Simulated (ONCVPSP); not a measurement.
Pseudopotential generation for strontium (Sr): ONCV, LDA (Perdew-Wang 92), scalar-relativistic.

ONCVPSP 4.0.1 was run on this input:

```
# ATOM AND REFERENCE CONFIGURATION
# atsym  z   nc   nv     iexc    psfile
  Sr 38.00    6    3  -001012      upf
#
#   n    l    f
    1    0    2.00
    2    0    2.00
    2    1    6.00
    3    0    2.00
    3    1    6.00
    3    2   10.00
    4    0    2.00
    4    1    6.00
    5    0    1.00
#
# PSEUDOPOTENTIAL AND OPTIMIZATION
# lmax
    2
#
#   l,   rc,      ep,       ncon, nbas, qcut
    0    2.05    0.00    5   10    6.30
    1    2.05    0.00    4    8    7.50
    2    1.70    0.13    3    7    6.20
#
# LOCAL POTENTIAL
# lloc, lpopt,  rc(5),   dvloc0
    4    5    1.60    0.00
#
# VANDERBILT-KLEINMAN-BYLANDER PROJECTORs
# l, nproj, debl
    0    2    3.10
    1    3    2.70
    2    2    1.80
#
# MODEL CORE CHARGE
# icmod, fcfact, rcfact
    3    5.25    1.60
#
# LOG DERIVATIVE ANALYSIS
# epsh1, epsh2, depsh
   -3.00    5.00    0.02
#
# OUTPUT GRID
# rlmax, drl
    6.00    0.01
#
# TEST CONFIGURATIONS
# ncnf
    4
# nvcnf
#   n    l    f
    3
    4    0    2.00
    4    1    6.00
    5    0    2.00
#
    3
    4    0    2.00
    4    1    6.00
    5    0    0.00
#
    3
    4    0    2.00
    4    1    6.00
    5    0    1.50
#
    4
    4    0    2.00
    4    1    6.00
    5    0    1.00
    4    2    1.00
#
```

Command:

```bash
oncvpsp.x < Sr.dat > Sr.out
```

The program printed (shortened: citation, most of the input echo, consistency checks and plot data are left out):

```
ONCVPSP  (Optimized Norm-Conservinng Vanderbilt PSeudopotential)
scalar-relativistic version 4.0.1

#   n    l    f        energy (Ha)
    1    0    2.00    -5.8502765E+02
    2    0    2.00    -7.9439026E+01
    2    1    6.00    -7.0673672E+01
    3    0    2.00    -1.2464988E+01
    3    1    6.00    -9.6368404E+00
    3    2   10.00    -4.9507417E+00
    4    0    2.00    -1.7392577E+00
    4    1    6.00    -1.0738407E+00
    5    0    1.00    -3.1539659E-01

Reference configufation results
  iterations    23
  all-electron total energy (Ha)   -3.17559333D+03

Begin loop to  construct optimized pseudo wave functions
and semi-local pseudopoentials for all angular momenta

Calculating optimized projector #   1

 for l=   0

    Fraction of norm inside rc  0.916345
    Optimizing pswf for qcut=   6.30 a_B^-1,  ecut=  19.86 Ha
    Residual kinetic energy error=  4.78D-06 Ha

    Energy error per electron        Cutoff
         Ha          eV             Ha
         0.01000     0.27211       10.49
         0.00100     0.02721       14.02
         0.00010     0.00272       16.60
         0.00001     0.00027       19.60

Calculating optimized projector #   2

 for l=   0

    Fraction of norm inside rc  0.060390
    Optimizing pswf for qcut=   6.30 a_B^-1,  ecut=  19.86 Ha
    Residual kinetic energy error=  2.15D-06 Ha

    Energy error per electron        Cutoff
         Ha          eV             Ha
         0.01000     0.27211        7.67
         0.00100     0.02721       12.44
         0.00010     0.00272       15.64
         0.00001     0.00027       18.43

   Wellstate for l =  1  n =  6
     eigenvalue =   1.6262
     asymptotic potential =   2.1262
     half-point radius =  3.5523

   Wellstate for l =  1  n =  7
     eigenvalue =   4.3262
     asymptotic potential =   4.8262
     half-point radius =  3.3076

Calculating optimized projector #   1

 for l=   1

    Fraction of norm inside rc  0.817214
    Optimizing pswf for qcut=   7.51 a_B^-1,  ecut=  28.17 Ha
    Residual kinetic energy error=  1.75D-08 Ha

    Energy error per electron        Cutoff
         Ha          eV             Ha
         0.01000     0.27211        5.64
         0.00100     0.02721       12.97
         0.00010     0.00272       18.15
         0.00001     0.00027       21.45

Calculating optimized projector #   2

 for l=   1

    Fraction of norm inside rc  0.128382
    Optimizing pswf for qcut=   7.51 a_B^-1,  ecut=  28.17 Ha
    Residual kinetic energy error=  2.29D-07 Ha

    Energy error per electron        Cutoff
         Ha          eV             Ha
         0.01000     0.27211        6.38
         0.00100     0.02721       15.84
         0.00010     0.00272       20.81
         0.00001     0.00027       24.00

Calculating optimized projector #   3

 for l=   1

    Fraction of norm inside rc  0.123651
    Optimizing pswf for qcut=   7.51 a_B^-1,  ecut=  28.17 Ha
    Residual kinetic energy error=  1.29D-05 Ha

    Energy error per electron        Cutoff
         Ha          eV             Ha
         0.01000     0.27211       12.67
         0.00100     0.02721       20.28
         0.00010     0.00272       25.34
         0.00001     0.00027       29.31

WARNING wellstate: moderately localized bound state found for n= 4 l=  2
WARNING scattering state with energy  0.05000000
WARNING will be used for the first projector

   Wellstate for l =  2  n =  5
     eigenvalue =   0.0500
     asymptotic potential =   0.5500
     half-point radius =  8.7667

   Wellstate for l =  2  n =  6
     eigenvalue =   1.8500
     asymptotic potential =   2.3500
     half-point radius =  3.8985

Calculating optimized projector #   1

 for l=   2

    Fraction of norm inside rc  0.094461
    Optimizing pswf for qcut=   6.21 a_B^-1,  ecut=  19.29 Ha
    Residual kinetic energy error=  3.04D-06 Ha

    Energy error per electron        Cutoff
         Ha          eV             Ha
         0.01000     0.27211        6.92
         0.00100     0.02721       10.96
         0.00010     0.00272       14.52
         0.00001     0.00027       17.62

Calculating optimized projector #   2

 for l=   2

    Fraction of norm inside rc  0.108350
    Optimizing pswf for qcut=   6.21 a_B^-1,  ecut=  19.29 Ha
    Residual kinetic energy error=  7.37D-05 Ha

    Energy error per electron        Cutoff
         Ha          eV             Ha
         0.01000     0.27211       10.64
         0.00100     0.02721       14.85
         0.00010     0.00272       18.94
         0.00001     0.00027       49.61

Construct Vanderbilt / Kleinmman-Bylander projectors

B matrix Hermiticity error, ll=   0
   1   2    9.4072E-05

  Orthonormal projector coefficients  6.9296E+00  7.8061E-01

B matrix Hermiticity error, ll=   1
   1   2   -2.0940E-04
   1   3    3.1046E-04
   2   3    1.6388E-04

  Orthonormal projector coefficients  5.9016E+00  1.3970E+00  1.9589E-01

B matrix Hermiticity error, ll=   2
   1   2    6.2700E-05

  Orthonormal projector coefficients  9.2565E-01  2.5264E-01

Model core correction analysis
  based on d2Exc/dn_idn_j

d2excae - all-electron derivatives

   -3.000158D-02   -2.676270D-02   -3.089813D-03
   -2.676282D-02   -2.602258D-02   -5.045071D-03
   -3.089222D-03   -5.042155D-03   -3.930591D-02

d2excps - pseudofunction derivatives with no core correction

   -3.851967D-02   -3.249970D-02   -4.041328D-03
   -3.250047D-02   -3.006778D-02   -5.657344D-03
   -4.040943D-03   -5.654484D-03   -3.941611D-02

rms 2nd derivative error    4.181018E-03

rmatch, rhocmatch    0.9324    5.1096

Teter function model core charge with specified parameters

d2excps - pseudofunction derivatives with core correction

   -2.542593D-02   -2.317265D-02   -2.854662D-03
   -2.317257D-02   -2.307931D-02   -4.877161D-03
   -2.854019D-03   -4.874224D-03   -3.928571D-02

rms 2nd derivative error    2.484287E-03

Pseudoatom total energy  -31.054280

Diagnostic tests using Vanderbilt-Kleinman-Bylander pseudopotentials
  1 or more projectors used as specified by nproj input data

   l    rcore       rmatch      e in        delta e   norm test  slope test

   0   2.0537608   2.1161175  -1.7392577   0.0000002   1.0000913   1.0000900
   0   2.0537608   2.1161175  -0.3153966   0.0000020   1.0000273   1.0000233

   1   2.0537608   2.1161175  -1.0738407  -0.0000010   1.0000789   1.0000881
   1   2.0537608   2.1161175   1.6261593   0.0000377   1.0001905   1.0001905
   1   2.0537608   2.1161175   4.3261593   0.0000322   1.0003557   1.0003557

   2   1.7061314   1.7579332   0.0500000  -0.0000188   1.0001017   1.0001017
   2   1.7061314   1.7579332   1.8500000   0.0000161   1.0002348   1.0002348

 Testing for bound ghosts
   n   l    E NL Schr. Eq   E Basis Diag.   E Cutoff

   1   0       -1.739258       -1.739257    106.43
   2   0       -0.315395       -0.278813    106.43

   2   1       -1.073842       -1.073814     93.82

   3   2       -0.256972       -0.224530     88.36

 Testing for highly-localized positive-energy ghosts
       l    <radius>/rc     E Basis Diag.   E Cutoff

       0        0.992713        7.165161    106.43  WARNING - GHOST(+)

Test configuration 0

   n   l     f        eae           eps        diff
   1   0  2.0000 -585.02765293
   2   0  2.0000  -79.43902552
   2   1  6.0000  -70.67367173
   3   0  2.0000  -12.46498814
   3   1  6.0000   -9.63684044
   3   2 10.0000   -4.95074170
   4   0  2.0000   -1.73925775   -1.73925758    1.71D-07
   4   1  6.0000   -1.07384072   -1.07384177   -1.05D-06
   5   0  1.0000   -0.31539659   -0.31539461    1.98D-06

    Total energies and differences
      AE_ref= -3.17559333D+03  AE_tst= -3.17559333D+03  dif=  0.00D+00
      PS_ref= -3.10542796D+01  PS_tst= -3.10542796D+01  dif=  4.97D-14
      PSP excitation error= -4.97D-14

Test configuration 1

   n   l     f        eae           eps        diff
   1   0  2.0000 -584.78834043
   2   0  2.0000  -79.20011505
   2   1  6.0000  -70.43474962
   3   0  2.0000  -12.22651261
   3   1  6.0000   -9.39839293
   3   2 10.0000   -4.71233249
   4   0  2.0000   -1.50373293   -1.50364355    8.94D-05
   4   1  6.0000   -0.84008741   -0.84008160    5.81D-06
   5   0  2.0000   -0.13381919   -0.13381326    5.93D-06

    Total energies and differences
      AE_ref= -3.17559333D+03  AE_tst= -3.17581598D+03  dif= -2.23D-01
      PS_ref= -3.10542796D+01  PS_tst= -3.12769442D+01  dif= -2.23D-01
      PSP excitation error=  9.76D-06

Test configuration 2

   n   l     f        eae           eps        diff
   1   0  2.0000 -585.31163516
   2   0  2.0000  -79.72224872
   2   1  6.0000  -70.95691401
   3   0  2.0000  -12.74738108
   3   1  6.0000   -9.91918014
   3   2 10.0000   -5.23301236
   4   0  2.0000   -2.01607333   -2.01626671   -1.93D-04
   4   1  6.0000   -1.34709077   -1.34712905   -3.83D-05

    Total energies and differences
      AE_ref= -3.17559333D+03  AE_tst= -3.17518260D+03  dif=  4.11D-01
      PS_ref= -3.10542796D+01  PS_tst= -3.06435126D+01  dif=  4.11D-01
      PSP excitation error= -4.09D-05

Test configuration 3

   n   l     f        eae           eps        diff
   1   0  2.0000 -584.90166660
   2   0  2.0000  -79.31328733
   2   1  6.0000  -70.54792584
   3   0  2.0000  -12.33951810
   3   1  6.0000   -9.51138743
   3   2 10.0000   -4.82531196
   4   0  2.0000   -1.61558908   -1.61553248    5.66D-05
   4   1  6.0000   -0.95124181   -0.95123648    5.33D-06
   5   0  1.5000   -0.22169770   -0.22169132    6.38D-06

    Total energies and differences
      AE_ref= -3.17559333D+03  AE_tst= -3.17572740D+03  dif= -1.34D-01
      PS_ref= -3.10542796D+01  PS_tst= -3.11883603D+01  dif= -1.34D-01
      PSP excitation error=  6.94D-06

Test configuration 4

   n   l     f        eae           eps        diff
   1   0  2.0000 -584.75464102
   2   0  2.0000  -79.16191534
   2   1  6.0000  -70.39694142
   3   0  2.0000  -12.18876329
   3   1  6.0000   -9.36060578
   3   2 10.0000   -4.67418890
   4   0  2.0000   -1.46654189   -1.46694941   -4.08D-04
   4   1  6.0000   -0.80574007   -0.80584310   -1.03D-04
   5   0  1.0000   -0.12543241   -0.12548690   -5.45D-05
   4   2  1.0000   -0.03688721   -0.03685498    3.22D-05

    Total energies and differences
      AE_ref= -3.17559333D+03  AE_tst= -3.17573005D+03  dif= -1.37D-01
      PS_ref= -3.10542796D+01  PS_tst= -3.11909299D+01  dif= -1.37D-01
      PSP excitation error= -7.29D-05
```

The run took about 5 s on one core of a shared server CPU.
